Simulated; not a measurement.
Values are calculated unless marked as measured or tabulated.
All-electron atom: At II in [Hg] 6p3 7s1 (not the ground configuration).

Level of theory: Dirac Kohn-Sham, LDA (Slater exchange, Perdew-Wang correlation), spin-unpolarised, spherical densities, point nucleus; open shells are shared between the two j in proportion to 2j + 1 (a radial shooting solver on a logarithmic mesh with Libxc functionals).

Energy parts (eV):
part                       energy
total                  -623543.94
kinetic                 736298.18
electron-nucleus      -1586104.14
Hartree                 237230.14
exchange-correlation    -10968.12

Orbitals (lengths in bohr, moments of r in powers of bohr; r(max) is where P^2 peaks):
1s1/2: occ. 2; eigenvalue (eV) -95698.14; r(max) 0.009296; <r^4> 2.955e-07; <r> 0.01529; <r^2> 0.0003252
2s1/2: occ. 2; eigenvalue (eV) -17344.50; r(max) 0.05456; <r^4> 0.00004169; <r> 0.06359; <r^2> 0.004855
2p1/2: occ. 2; eigenvalue (eV) -16682.01; r(max) 0.03965; <r^4> 0.00002436; <r> 0.05197; <r^2> 0.003397
2p3/2: occ. 4; eigenvalue (eV) -14083.96; r(max) 0.04772; <r^4> 0.00004105; <r> 0.06127; <r^2> 0.004573
3s1/2: occ. 2; eigenvalue (eV) -4240.631; r(max) 0.1536; <r^4> 0.001498; <r> 0.1654; <r^2> 0.03144
3p1/2: occ. 2; eigenvalue (eV) -3940.502; r(max) 0.1428; <r^4> 0.001289; <r> 0.1560; <r^2> 0.02846
3p3/2: occ. 4; eigenvalue (eV) -3354.912; r(max) 0.1591; <r^4> 0.001889; <r> 0.1729; <r^2> 0.03473
3d3/2: occ. 4; eigenvalue (eV) -2865.751; r(max) 0.1230; <r^4> 0.001223; <r> 0.1498; <r^2> 0.02634
3d5/2: occ. 6; eigenvalue (eV) -2742.559; r(max) 0.1274; <r^4> 0.001369; <r> 0.1549; <r^2> 0.02803
4s1/2: occ. 2; eigenvalue (eV) -1007.819; r(max) 0.3440; <r^4> 0.03203; <r> 0.3633; <r^2> 0.1491
4p1/2: occ. 2; eigenvalue (eV) -876.2740; r(max) 0.3409; <r^4> 0.03339; <r> 0.3634; <r^2> 0.1504
4p3/2: occ. 4; eigenvalue (eV) -729.7691; r(max) 0.3735; <r^4> 0.04794; <r> 0.3986; <r^2> 0.1806
4d3/2: occ. 4; eigenvalue (eV) -516.4362; r(max) 0.3633; <r^4> 0.05351; <r> 0.4002; <r^2> 0.1849
4d5/2: occ. 6; eigenvalue (eV) -489.1220; r(max) 0.3730; <r^4> 0.05943; <r> 0.4113; <r^2> 0.1950
4f5/2: occ. 6; eigenvalue (eV) -210.7952; r(max) 0.3249; <r^4> 0.07889; <r> 0.4150; <r^2> 0.2045
4f7/2: occ. 8; eigenvalue (eV) -204.2961; r(max) 0.3294; <r^4> 0.08334; <r> 0.4209; <r^2> 0.2102
5s1/2: occ. 2; eigenvalue (eV) -199.0833; r(max) 0.7363; <r^4> 0.6908; <r> 0.7885; <r^2> 0.6963
5p1/2: occ. 2; eigenvalue (eV) -151.9440; r(max) 0.7665; <r^4> 0.8936; <r> 0.8337; <r^2> 0.7825
5p3/2: occ. 4; eigenvalue (eV) -121.8354; r(max) 0.8416; <r^4> 1.331; <r> 0.9201; <r^2> 0.9531
5d3/2: occ. 4; eigenvalue (eV) -54.8697; r(max) 0.9498; <r^4> 3.074; <r> 1.099; <r^2> 1.385
5d5/2: occ. 6; eigenvalue (eV) -50.9085; r(max) 0.9781; <r^4> 3.521; <r> 1.136; <r^2> 1.480
6s1/2: occ. 2; eigenvalue (eV) -31.4824; r(max) 1.692; <r^4> 23.68; <r> 1.892; <r^2> 4.012
6p1/2: occ. 1; eigenvalue (eV) -20.2799; r(max) 1.916; <r^4> 45.95; <r> 2.203; <r^2> 5.480
6p3/2: occ. 2; eigenvalue (eV) -16.5603; r(max) 2.146; <r^4> 73.57; <r> 2.476; <r^2> 6.925
6d3/2: occ. 0; eigenvalue (eV) -5.6551; r(max) 3.351; <r^4> 608.0; <r> 4.088; <r^2> 19.22
6d5/2: occ. 0; eigenvalue (eV) -5.4464; r(max) 3.478; <r^4> 683.0; <r> 4.220; <r^2> 20.45
7s1/2: occ. 1; eigenvalue (eV) -7.1132; r(max) 4.288; <r^4> 889.3; <r> 4.727; <r^2> 24.91
7p1/2: occ. 0; eigenvalue (eV) -4.8601; r(max) 5.207; <r^4> 1911; <r> 5.716; <r^2> 36.47
7p3/2: occ. 0; eigenvalue (eV) -4.3020; r(max) 5.716; <r^4> 2653; <r> 6.216; <r^2> 43.11

The highest occupied level is 7s1/2 at -7.113 eV. Summed over all electrons, <r^2> = 80.16 bohr^2, which gives a Langevin (diamagnetic) susceptibility term of -63.5 x 10^-6 cm^3/mol.

Run time: the calculation behind this took 0.29 s on one thread (processor not recorded).
